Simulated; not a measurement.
Reaction (ligand exchange at the Si–C bond): `[SiH3][CH2][AlH][Br]` + `OC1=CS1` → `[SiH3]OC1=CS1` + `[CH3][AlH][Br]`

Computed with an electronic-structure code on PBE0-D4/def2-TZVP structures; ΔE is electronic, products minus reactants. CCSD(T)/CBS is the MP2 limit (def2-TZVPP, def2-QZVPP) plus CCSD(T) − MP2 in def2-TZVPP, frozen cores. DFT in def2-TZVPP. B3LYP here is the variant with VWN-RPA as its local correlation; programs differ in this. For Br outer-core shells are correlated without core-valence functions, which leaves a few kJ/mol of doubt a bond. Scalar relativity is left out up to krypton. One conformer a species, not always the lowest.

```tsv
level	ΔE (kcal/mol)	difference from CCSD(T)/CBS
PBE-D4	-17.1	2.6
ωB97X-V	-19.4	0.3
B2PLYP	-21.0	-1.3
PBE	-17.2	2.5
r2SCAN	-19.2	0.5
PBE0	-17.5	2.2
B3LYP	-20.9	-1.2
HF/def2-TZVPP	-23.1	-3.4
MP2/def2-TZVPP	-20.3	-0.6
CCSD/def2-TZVPP	-19.9	-0.2
CCSD(T)/def2-TZVPP	-19.6	0.1
HF/def2-QZVPP	-23.4	-3.7
MP2/def2-QZVPP	-20.5	-0.8
SCS-MP2/def2-QZVPP	-21.2	-1.5
HF/CBS(def2)	-23.4	-3.7
MP2/CBS(def2)	-20.4	-0.7
CCSD(T)/CBS	-19.7	0
```

Largest T1 diagnostic among the species: 0.013.

In def2-TZVPP, CCSD(T) changes the Hartree–Fock value by +3.5 kcal/mol (the triples alone add +0.3 kcal/mol) and MP2 changes it by +2.8 kcal/mol.

CCSD(T)/CBS has its own doubt, a few kJ/mol and more with outer-core shells, so smaller differences from it don't rank the levels.

Wall-clock times of runs on species here (6 to 10 atoms): PBE-D4/def2-TZVPP single point (4 runs), 1.7 to 2.8 s each on 2 to 4 threads; PBE0-D4/def2-TZVP vibrational analysis (2 runs), 61 to 62 s each on 2 threads. They ran on AMD EPYC 7R13 or Arm Neoverse V1. The hosts were shared, and the program was a development build.
